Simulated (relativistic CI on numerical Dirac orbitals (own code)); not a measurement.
Radial Dirac CI calculation of Db⁴⁺: levels, rates and radial parameters.

Command:

```sh
python run_levels.py task.json out
```

Input:

```
atom Db  Z=105  charge=4  electrons=101
nucleus A=268  rms_radius_fm=5.9599
hamiltonian dirac-coulomb  breit=on  qed=on  c_scale=1
orbitals kli  potential=per-configuration
slater_scale 0.85
correlation p86
mixing on
configurations
  [Rn] 5f14 6d
  [Rn] 5f14 7s
  [Rn] 5f14 7p
  [Rn] 5f14 6f
  [Rn] 5f14 6g
  [Rn] 5f14 7d
  [Rn] 5f14 8s
  [Rn] 5f14 8p
  [Rn] 5f12 6d3
  [Xe] 4f14 5d10 5f14 6s2 6p5 6d2
  [Rn] 5f13 6d2
  [Rn] 5f13 6d 7s
  [Rn] 5f14 9s
  [Rn] 5f14 8d
  [Rn] 5f14 7f
  [Rn] 5f14 9p
  [Rn] 5f13 7s2
  [Rn] 5f13 6d 7p
  [Xe] 4f14 5d10 5f14 6s2 6p4 6d3
  [Xe] 4f14 5d10 5f14 6s2 6p5 6d 6f
  [Rn] 5f13 7s 7p
  [Xe] 4f14 5d10 5f14 6s2 6p5 6d 7s
  [Rn] 5f13 6d 8s
  [Rn] 5f12 6d2 7p
  [Rn] 5f12 6d 7s 7p
  [Xe] 4f14 5d10 5f14 6s2 6p5 7s 8s
  [Rn] 5f13 6d 7d
  [Xe] 4f14 5d10 5f14 6s2 6p5 7p2
  [Xe] 4f14 5d10 5f14 6s2 6p5 7s2
  [Xe] 4f14 5d10 5f14 6s2 6p5 6d 6g
  [Rn] 5f13 6d 6f
  [Xe] 4f14 5d10 5f14 6s2 6p5 6f 7s
  [Xe] 4f14 5d10 5f13 6s2 6p5 6d3
  [Rn] 5f13 6d 8p
end
```

Hardware: one thread of Neoverse-V1, on a shared host. Rates were computed among at most 200 levels.

How large is the problem, and how long does it take?

7623 determinants at the lowest M give 7623 levels; 339 SCF iterations in all; about 16 s of CPU and 0.37 GiB at the peak.
